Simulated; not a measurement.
Program: an electronic-structure code. Geometries: PBE0-D4/def2-TZVP. ΔE: electronic, gas phase. CBS: MP2 limit from def2 TZ/QZ plus the TZ coupled-cluster correction, frozen cores. This one scheme is used for every species. Functionals use def2-TZVPP. Elements past krypton have def2 core potentials. For Sn outer-core shells are correlated without core-valence functions, which leaves a few kJ/mol of doubt a bond.

`N#[C][SnH]([Cl])[Cl]` → `[Cl][Sn][Cl]` + `C#N`  (stannylene formation by 1,1-elimination)

```
               species  BLYP-D4 energy (Eh)
`N#[C][SnH]([Cl])[Cl]`          -1228.22223
        `[Cl][Sn][Cl]`          -1134.80692
                 `C#N`            -93.44505
```

Work out ΔE.

ΔE = (-1134.80692) + (-93.44505) − (-1228.22223) = -0.02974 Eh = -78.1 kJ/mol. CCSD(T)/CBS gives -30.7 kJ/mol.

What do rigid-rotor, harmonic-oscillator terms from PBE0-D4/def2-TZVP frequencies (298.15 K, 1 bar) make of the CCSD(T)/CBS value? (An estimate is asked.)

The program gave: ΔZPE = +3.0 kJ/mol, ΔH = -26.3 kJ/mol, ΔS = 136 J/(mol·K), ΔG = -66.9 kJ/mol.

Largest T1 diagnostic among the species: 0.014.

From PBE to PBE0 (25 % exact exchange), in def2-TZVPP and without D4, ΔE moves by +18.5 kJ/mol. In def2-TZVPP, CCSD(T) changes the Hartree–Fock value by +13.6 kJ/mol (the triples alone add +3.6 kJ/mol) and MP2 changes it by +8.4 kJ/mol.

Wall-clock times of runs on species here (3 to 6 atoms): BLYP-D4/def2-TZVPP single point (3 runs), 0.3 to 1.9 s each; PBE0-D4/def2-TZVPP single point (3 runs), 0.3 to 3.1 s each; PBE0-D4/def2-TZVP relaxation (3 runs), 1.3 to 23 s each; PBE0-D4/def2-TZVP vibrational analysis (3 runs), 3.6 s to 1.8 min each. They ran on 2 to 4 threads of Arm Neoverse V1 (where recorded). Some hosts were shared with other jobs. The program was a development build.
